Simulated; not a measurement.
Values are calculated unless marked as measured or tabulated.
Ni26+, configuration [He].

Level of theory: scalar-relativistic Kohn-Sham, r2SCAN, spin-polarised, spherical densities, finite nucleus; meta-GGA in the generalised Kohn-Sham scheme; Fermi nuclear charge, rms radius 3.7757 fm (a radial shooting solver on a logarithmic mesh with Libxc functionals).

Energy parts (eV):
part                      energy
total                 -21082.722
kinetic                21528.987
electron-nucleus      -43087.363
Hartree                  954.661
exchange-correlation    -479.007

Orbitals (lengths in bohr, moments of r in powers of bohr; <r^-3> diverges for s and p1/2):
orbital	occ.	eigenvalue (eV)	<r^-3>	<r^4>	<1/r>	<r^2>
1s	2	-10144.90	-	0.00003760	28.28	0.003848

The highest occupied level is 1s at -10144.9 eV. Summed over all electrons, <r^2> = 0.007696 bohr^2, which gives a Langevin (diamagnetic) susceptibility term of -0.0061 x 10^-6 cm^3/mol. For comparison, the ionisation energy in NIST's Atomic Spectra Database is 10288.9 eV (theoretical). In exact Kohn-Sham theory the highest level is minus the ionisation energy, but local and semilocal functionals leave it too shallow, through self-interaction and a potential that decays too fast; potentials with the right tail come closer. The density falls to 0.001 e/bohr^3 at r = 0.30 bohr. The electron density at the nucleus is 1.802e+04 e/bohr^3 (large components only).

Time and hardware: the run behind this took 0.03 s on one thread (processor not recorded).
